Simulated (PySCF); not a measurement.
Level of theory: ωB97X-D3(BJ)/def2-TZVP // PBE0-D3(BJ)/def2-SVP in PySCF. All species are isolated molecules in the gas phase. 

Reference species (SMILES): `[SiH3]c1c(Cl)ccc2ccsc12` (neutral, multiplicity 1).

| Property | Result |
|---|---|
| dipole moment | 2.39 D |
| HOMO–LUMO gap | 9.22 eV |

Changed species: `[SiH3]c1cc(Cl)cc2ccsc12`.

Give the shifts of the dipole moment and HOMO–LUMO gap.

the dipole moment drops by 0.64 D, to 1.75 D; the HOMO–LUMO gap goes up by 0.07 eV, to 9.29 eV.
